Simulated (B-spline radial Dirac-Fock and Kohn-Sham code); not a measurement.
## Two-hole binding energies of Th

System: neutral thorium in the configuration [Rn] 6d3 7s1 (an excited configuration).

Method: Dirac-Fock ΔSCF + Breit + QED. Computed with a radial B-spline solver. U is the two-hole binding energy less the two single-hole energies, the effective repulsion of the holes after relaxation. Each two-hole energy is an average over J within one jj subconfiguration.

| holes | E(a) (eV) | E(b) (eV) | E(ab) (eV) | U (eV) |
| --- | --- | --- | --- | --- |
| 1s⁻¹ 3p1/2⁻¹ | 109649.4 | 4844.7 | 114673.0 | 178.8 |
| 1s⁻¹ 3d3/2⁻¹ | 109649.4 | 3500.0 | 113285.5 | 136.1 |
| 1s⁻¹ 3d5/2⁻¹ | 109649.4 | 3341.4 | 113118.2 | 127.4 |
| 2p1/2⁻² | 19699.6 | 19699.6 | 39804.8 | 405.5 |
| 2p3/2⁻² | 16307.1 | 16307.1 | 32914.6 | 300.5 |
| 2p1/2⁻¹ 3s⁻¹ | 19699.6 | 5198.5 | 25023.6 | 125.5 |
| 2p1/2⁻¹ 3p3/2⁻¹ | 19699.6 | 4060.7 | 23882.4 | 122.1 |
| 2p1/2⁻¹ 3d5/2⁻¹ | 19699.6 | 3341.4 | ? | ? |
| 3p1/2⁻² | 4844.7 | 4844.7 | 9789.3 | 99.9 |
| 3d5/2⁻² | 3341.4 | 3341.4 | 6777.6 | 94.8 |
| 4f5/2⁻² | 351.8 | 351.8 | 739.7 | 36.1 |
| 4f7/2⁻² | 342.6 | 342.6 | 721.1 | 36.0 |
| 5p3/2⁻² | 196.5 | 196.5 | 410.9 | 17.9 |
| 5d3/2⁻¹ 5d5/2⁻¹ | 101.5 | 94.61 | 212.0 | 16.0 |

Q: Give the missing two-hole energy and U.

A: E(ab) = 23169.5 eV and U = 128.4 eV.
